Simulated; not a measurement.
C8HClCo2O6⁻, that is Co2(CO)6(mu-HCCCl) with one electron more. Total charge -1; doublet. Geometry PBE-D4/def2-SVP; atoms count from 1.

```xyz
18

Co    1.006    0.688    0.676
C     1.355    2.185    1.586
O     1.652    3.143    2.188
C     2.149    0.752   -0.689
O     2.919    0.831   -1.562
C     1.557   -0.603    1.772
O     1.906   -1.428    2.522
Co   -0.919   -0.796   -0.681
C    -2.632   -0.904   -1.175
O    -3.739   -1.038   -1.527
C    -0.034   -0.880   -2.224
O     0.504   -0.945   -3.257
C    -0.637   -2.330    0.181
O    -0.487   -3.334    0.758
C    -0.982    0.454    0.897
H    -1.633    0.493    1.778
C    -0.709    1.131   -0.231
Cl   -1.278    2.581   -1.011
```

Single mean-field runs in def2-TZVP are fitted with def2-universal-jkfit.

Q: Estimate the Mulliken populations from the PBE0/def2-TZVP orbitals of the program.

A: 
```
atom  charge (e)  spin (α − β)  d electrons
 Co1        0.18          0.61         7.76
  C2       -0.04          0.03            –
  O3       -0.15         -0.03            –
  C4       -0.05         -0.02            –
  O5       -0.14         -0.02            –
  C6       -0.05         -0.02            –
  O7       -0.15         -0.02            –
 Co8        0.18          0.61         7.76
  C9       -0.04          0.03            –
 O10       -0.15         -0.03            –
 C11       -0.05         -0.02            –
 O12       -0.14         -0.02            –
 C13       -0.05         -0.02            –
 O14       -0.15         -0.02            –
 C15       -0.09         -0.01            –
 H16        0.11         -0.01            –
 C17       -0.04         -0.01            –
Cl18       -0.17         -0.02            –
```
Mulliken values depend strongly on the basis.

Q: Where does the spin sit?

A: Summed by element: Co 1.22, C -0.04, O -0.15, H -0.01, Cl -0.02, of 1 unpaired in all. Largest on single atoms: Co8 0.61, Co1 0.61, O10 -0.03.

Q: And the Mayer bond orders between heavy atoms (over 0.3)?

A: Co1–C2 0.95 (1.79 Å); Co1–C4 0.90 (1.78 Å); Co1–C6 0.92 (1.78 Å); Co1–C15 0.57 (2.01 Å); Co1–C17 0.63 (1.99 Å); Co8–C9 0.95 (1.79 Å); Co8–C11 0.90 (1.78 Å); Co8–C13 0.92 (1.78 Å); Co8–C15 0.56 (2.01 Å); Co8–C17 0.63 (1.99 Å); C2–O3 2.20 (1.17 Å); C4–O5 2.20 (1.17 Å); C6–O7 2.20 (1.17 Å); C9–O10 2.20 (1.17 Å); C11–O12 2.21 (1.17 Å); C13–O14 2.20 (1.17 Å); C15–C17 1.49 (1.34 Å); C17–Cl18 0.94 (1.74 Å).
